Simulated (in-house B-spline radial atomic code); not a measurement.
RPA and G0W0 for the lawrencium ion Lr⁺, [Rn] 5f14 7s2, as one setting changes: the share of exact exchange in the PBE hybrid start. A dash marks a level of low quasi-particle weight. Computed with an all-electron radial atomic-structure program (B-spline basis): all electrons, scalar-relativistic (spin-free one-electron X2C), finite nucleus, each spin shell either full or empty, empty states to l = 9 with an (l + 1/2)⁻⁴ tail; G0W0 by contour deformation at full frequency.

Without the two-electron picture change, the correlation of inner shells comes somewhat too large for so heavy an element.

```json
{"share of exact exchange in the PBE hybrid start": "0", "mean-field level (eV)": "-11.387", "G0W0 level (eV)": "7s -14.744", "RPA correlation (Eh)": "-9.9852"}
{"share of exact exchange in the PBE hybrid start": "0.1", "mean-field level (eV)": "?", "G0W0 level (eV)": "?", "RPA correlation (Eh)": "?"}
{"share of exact exchange in the PBE hybrid start": "0.2", "mean-field level (eV)": "-11.909", "G0W0 level (eV)": "7s -14.704", "RPA correlation (Eh)": "-9.8444"}
{"share of exact exchange in the PBE hybrid start": "0.3", "mean-field level (eV)": "-12.169", "G0W0 level (eV)": "7s -14.679", "RPA correlation (Eh)": "-9.7776"}
{"share of exact exchange in the PBE hybrid start": "0.4", "mean-field level (eV)": "-12.427", "G0W0 level (eV)": "7s -14.651", "RPA correlation (Eh)": "-9.7129"}
{"share of exact exchange in the PBE hybrid start": "0.5", "mean-field level (eV)": "-12.683", "G0W0 level (eV)": "7s -14.623", "RPA correlation (Eh)": "-9.65"}
{"share of exact exchange in the PBE hybrid start": "0.6", "mean-field level (eV)": "?", "G0W0 level (eV)": "?", "RPA correlation (Eh)": "?"}
{"share of exact exchange in the PBE hybrid start": "0.7", "mean-field level (eV)": "-13.192", "G0W0 level (eV)": "7s -14.565", "RPA correlation (Eh)": "-9.5293"}
{"share of exact exchange in the PBE hybrid start": "0.8", "mean-field level (eV)": "-13.444", "G0W0 level (eV)": "7s -14.536", "RPA correlation (Eh)": "-9.4712"}
{"share of exact exchange in the PBE hybrid start": "0.9", "mean-field level (eV)": "-13.694", "G0W0 level (eV)": "7s -14.506", "RPA correlation (Eh)": "-9.4144"}
{"share of exact exchange in the PBE hybrid start": "1", "mean-field level (eV)": "-13.943", "G0W0 level (eV)": "7s -14.477", "RPA correlation (Eh)": "-9.359"}
```

Task: What belongs in the row for 0.1?

Result: mean-field level (eV): -11.649; G0W0 level (eV): 7s -14.726; RPA correlation (Eh): -9.9135.

Task: What belongs in the row for 0.6?

Result: mean-field level (eV): -12.938; G0W0 level (eV): 7s -14.594; RPA correlation (Eh): -9.5888.

Run times: 11 timed runs behind this needed 20 to 21 s of wall time each (median 20 s), on one thread (processor not recorded).
